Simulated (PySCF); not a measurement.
Work out the structure from these simulated measurements.

Formula: C7H9ClO3.

| Item | Value |
| --- | --- |
| 1H NMR | chemical shifts (computed TMS as zero) by class: 6.61 (1 H), 4.75 (1 H), 4.73 (1 H), 4.67 (1 H), 4.09 (3 H), 2.46 (1 H), 2.20 (1 H) ppm [GIAO PBE0/pcSseg-1] |
| Dipole | 3.01 D [PBE0/pcSseg-1] |
| Rotational structure | rotational constants A, B, C: 1.788, 0.701, 0.624 GHz [GFN2-xTB] |
| NMR, other nuclei | isotropic shieldings of nuclei other than C and H, by class: -68 (1 O), 143 (1 O), 222 (1 O), 791 (1 Cl) ppm [GIAO PBE0/pcSseg-1] |
| 13C NMR | chemical shifts (computed TMS as zero) by class: 177.2 (1 C), 151.3 (1 C), 101.2 (1 C), 81.4 (1 C), 57.9 (1 C), 52.0 (1 C), 30.9 (1 C) ppm [GIAO PBE0/pcSseg-1] |

Electronic properties: PySCF, gas phase, density fitting. Levels stand in brackets. One conformer (not necessarily the lowest) at the GFN2-xTB geometry, without solvent, vibrations or thermal averaging. GFN2-xTB frequencies show an imaginary mode (34i cm⁻¹), so this geometry is no minimum at that level. NMR classes are plain means over equivalent atoms (diastereotopic ones count apart unless rotation or inversion swaps them), as if these changed places fast.

Question: Propose a structure and show how it fits.

Answer: Numbering: `[CH3:1][O:2][C:3](=[O:4])[C@@H:5]1[O:6][CH:7]=[CH:8][CH2:9][C@H:10]1[Cl:11]`. Its formula, C7H9ClO3, gives 3 degrees of unsaturation: 1 ring and 2 π bonds in the structure found. 7 carbons fall into 7 classes; from least to most shielded: ester carbonyl carbon [C3] (177.2 ppm), vinylic carbon bearing oxygen [C7] (151.3 ppm), alkene CH carbon [C8] (101.2 ppm), ring sp3 carbon bound to oxygen [C5] (81.4 ppm), sp3 C–Cl carbon [C10] (57.9 ppm), methoxy carbon [C1] (52.0 ppm), allylic carbon [C9] (30.9 ppm). Hydrogen classes from least to most shielded: 1 H on a vinylic carbon bearing oxygen, C7 (6.61 ppm), 1 H on an sp3 carbon bound to oxygen, C5 (4.75 ppm), 1 H on an alkene CH carbon, C8 (4.73 ppm), 1 H on an sp3 C–Cl carbon, C10 (4.67 ppm), 3 H on a methoxy carbon, C1 (4.09 ppm, a mean of values up to 1.6 ppm apart in this geometry), 1 H on an allylic carbon, C9 (2.46 ppm), 1 H on an allylic carbon, C9 (2.20 ppm). The other shieldings belong to: -68 ppm, ester carbonyl oxygen [O4]; 143 ppm, ester single-bonded oxygen [O2]; 222 ppm, cyclic ether oxygen [O6]; 791 ppm, alkyl chlorine [Cl11]. The optimised geometry has point group C1 and is an asymmetric top. Structure: `COC(=O)[C@@H]1OC=CC[C@H]1Cl`. Computed isomers that give other values at the same levels: `C=CCC1(Cl)COC(=O)OC1` (13C chemical shifts (computed TMS as zero) by class: 148.7 (1 C), 140.5 (1 C), 129.4 (1 C), 75.9 (2 C), 63.9 (1 C), 44.2 (1 C) ppm); `O=C1OCC[C@@H]([C@@H]2C[C@@H]2Cl)O1` (13C chemical shifts (computed TMS as zero) by class: 149.5 (1 C), 79.1 (1 C), 68.5 (1 C), 39.2 (1 C), 30.9 (1 C), 27.1 (1 C), 14.4 (1 C) ppm). The assignments are read from this structure; whether some other isomer fits the data as well wasn't checked. The mirror image fits equally.

Time and hardware: 3 timed runs behind this (PBE0/pcSseg-1 NMR shielding; inputs of 20 atoms) needed 50 s to 5.1 min of wall time each, on one thread of Intel Xeon Platinum 8488C or Intel Xeon at 2.5 GHz (where recorded). Some hosts were shared, so the times are rough.
